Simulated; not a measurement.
Reactions of H6SiSn (`[SiH3][SnH3]`).

Computed with an electronic-structure code on PBE0-D4/def2-TZVP structures; ΔE is electronic, products minus reactants. CCSD(T)/CBS is the MP2 limit (def2-TZVPP, def2-QZVPP) plus CCSD(T) − MP2 in def2-TZVPP, frozen cores. This one scheme is used for every species. Double bonds are as drawn, so ΔE can hold a change between cis and trans. DFT in def2-TZVPP. def2 core potentials past Kr. For Se, Sn outer-core shells are correlated without core-valence functions, which leaves a few kJ/mol of doubt a bond. Scalar relativity is left out up to krypton. Each species was taken in one conformer, which may not be the lowest.

| reaction | MP2/CBS(def2) (kJ/mol) | CCSD/CBS(def2) (kJ/mol) | r2SCAN-D4 (kJ/mol) |
| --- | --- | --- | --- |
| `[SiH3][SnH3]` + `NCO[SiH2]Cl` → `[SiH3]CO[SiH2]Cl` + `[NH2][SnH3]` | 11 | 16 | 25 |
| `[SiH3][SnH3]` + `C/N=C\CCl` → `[SiH3][SnH2][CH2]Cl` + `C=NC` | -21 | -16 | -6 |
| `[SiH3][SnH3]` + `FCS` → `FC[S][SnH3]` + SiH₄ | -37 | -31 | -28 |
| `[SiH3][SnH3]` + `B[SiH]([SiH3])Cl` → `B[SiH](Cl)[SnH3]` + `[SiH3][SiH3]` | -13 | 8 | -12 |
| `[SiH3][SnH3]` + `CB(N)O` → `CB(N)O[SiH3]` + `[SnH4]` | -60 | -60 | -58 |
| `[SiH3][SnH3]` + `BC` → `[BH2][SnH2][SiH3]` + CH₄ | 1 | 4 | 9 |
| `[SiH3][SnH3]` + `C=CCCCCCCCC` → `C=C[SiH2][SnH3]` + `CCCCCCCC` | -43 | -44 | -43 |
| `[SiH3][SnH3]` + `[SiH3]OCS` → `[SiH3]OCS[SiH3]` + `[SnH4]` | -28 | -23 | -28 |
| `[SiH3][SnH3]` + `N/C=N/[SiH2]N` → `N[SiH2][SnH3]` + `C=N[SiH2]N` | -20 | -23 | -1 |
| `[SiH3][SnH3]` + `C[O][AlH][SeH]` → `CO[SiH2][SnH3]` + `[AlH2][SeH]` | 58 | 57 | 60 |

(1) Give the CCSD(T)/CBS values in the same order. (Best estimate.)

Largest T1 diagnostic: 0.014, for `[BH2][SnH2][SiH3]`.

Answers

(1) The program gave: 15, -17, -32, -3, -58, 3, -42, -24, -21, 57 kJ/mol.

Wall-clock times of runs on species here (5 to 30 atoms): PBE0-D4/def2-TZVPP single point (30 runs), 0.25 to 12 s each on 2 to 6 threads, plus one NVIDIA H100 GPU for 2 of the runs; PBE0-D4/def2-TZVP vibrational analysis (20 runs), 1.7 s to 3.2 min each on 2 to 4 threads. They ran on various AMD EPYC, Arm Neoverse and Intel Xeon processors (where recorded). Some hosts and some GPUs were shared, so the times are rough. The program was a development build.
